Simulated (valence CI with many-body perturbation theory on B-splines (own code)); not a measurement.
Bk34+: calculated level list

Computed by configuration interaction combined with many-body perturbation theory (CI+MBPT): three valence electrons over a frozen Dirac-Fock core [Kr] 4d10 4f14, radial functions for each j: 11 s, 11 p, 9 d, 7 f, 5 g, 2 h, 1 i, with the one-electron correlation potential Σ1 (screened to all orders), the two-electron term Σ2, the three-electron term Σ3, Breit, model QED; selected single and double excitations, second order for the rest (own B-spline code, finite nucleus).

No measured spectrum was set against this ion. As an estimate, large intervals hold to a few tenths of a per cent, small ones and those within an open d or f shell to about a per cent. The list stops below the first excitations out of the core.

Levels 1 to 7 of 7, with energies above the lowest level, (5s^2 5p1/2) J=1/2. "Leading %" is the weight of the configuration and term that name the level; weights of strongly mixed levels are sums over their largest components and can fall short. In the jj column 3d3/2^4 stands for four electrons in 3d with j = 3/2. Lifetimes count E1, E2, E3, M1 and M2 decay at the calculated energies, and are blank where another channel may lead or the interval is too uncertain; long ones can be off by a factor of two.

```json
{"No.": "1", "Configuration": "5s²5p", "Term": "²P°", "J": "1/2", "E (cm⁻¹)": "0", "Leading %": "100", "g": "0.661", "Leading jj": "5s^2 5p1/2 (100 %)", "Lifetime": ""}
{"No.": "2", "Configuration": "5s5p²", "Term": "⁴P", "J": "1/2", "E (cm⁻¹)": "628340", "Leading %": "53", "g": "2.124", "Leading jj": "5s 5p1/2^2 (99 %)", "Lifetime": "29.7 ps"}
{"No.": "3", "Configuration": "5s²5p", "Term": "²P°", "J": "3/2", "E (cm⁻¹)": "826770", "Leading %": "99", "g": "1.331", "Leading jj": "5s^2 5p3/2 (99 %)", "Lifetime": "111 ns"}
{"No.": "4", "Configuration": "5s5p²", "Term": "⁴P", "J": "3/2", "E (cm⁻¹)": "1380700", "Leading %": "90", "g": "1.645", "Leading jj": "5s 5p1/2 5p3/2 (100 %)", "Lifetime": "109 ps"}
{"No.": "5", "Configuration": "5s5p²", "Term": "²D", "J": "5/2", "E (cm⁻¹)": "1428000", "Leading %": "61", "g": "1.349", "Leading jj": "5s 5p1/2 5p3/2 (99 %)", "Lifetime": "66.5 ps"}
{"No.": "6", "Configuration": "5s5p²", "Term": "²D", "J": "3/2", "E (cm⁻¹)": "1488600", "Leading %": "61", "g": "1.004", "Leading jj": "5s 5p1/2 5p3/2 (97 %)", "Lifetime": "1.71 ps"}
{"No.": "7", "Configuration": "5s5p²", "Term": "²P", "J": "1/2", "E (cm⁻¹)": "1495000", "Leading %": "69", "g": "1.269", "Leading jj": "5s 5p1/2 5p3/2 (99 %)", "Lifetime": "1.07 ps"}
```

The ionisation energy to 5s² ¹S0 of the next ion comes out as 1241 eV (NIST: 1240 ± 60 eV (theoretical)). All 7 levels together are meant to be complete up to 1777300 cm⁻¹.

Cost: the calculation behind this needed 2.6 min of wall time on one thread of Arm Neoverse N1. The host was shared with other jobs, which can slow a run.
